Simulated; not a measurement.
Results of a calculation; reference values are marked as such.
P0.75+, configuration [Ne] 3s2 3p(up 1.5, down 0.75) (fractional occupations, a model configuration). Code: a radial shooting solver on a logarithmic mesh with Libxc functionals. Model: scalar-relativistic Kohn-Sham, PBEsol, spin-polarised, spherical densities, point nucleus.

Radial electron density D(r) = 4 pi r^2 rho(r):

r (bohr),D(r) (e/bohr),spin D(r)
0.007868,1.381,-0.0000325
0.01008,2.115,-0.0000472
0.01282,3.140,-0.0000636
0.01642,4.615,-0.0000765
0.02105,6.581,-0.0000656
0.02676,8.945,0.0000143
0.03429,11.71,0.000281
0.04394,14.42,0.000977
0.05586,16.39,0.00251
0.07158,17.09,0.00583
0.09172,16.03,0.0122
0.1166,13.74,0.0228
0.1494,11.46,0.0391
0.19,10.94,0.0585
0.2434,12.70,0.0755
0.3119,15.24,0.0776
0.3965,15.84,0.0563
0.5082,13.06,0.0179
0.6512,8.139,-0.00226
0.8278,4.104,0.0392
1.061,2.368,0.161
1.359,2.377,0.317
1.728,2.437,0.396
2.215,1.817,0.339
2.815,0.9408,0.197
3.608,0.3142,0.0720
4.623,0.06693,0.0160
5.877,0.009025,0.00211
7.531,0.0005778,0.000118

D(r) has 3 maxima, at r = 0.0699, 0.369, 1.58 bohr, and minima at 0.178, 1.17 bohr, inside which lie 2.19, 10.37 electrons.

The run behind this took 0.12 s on one thread (processor not recorded).
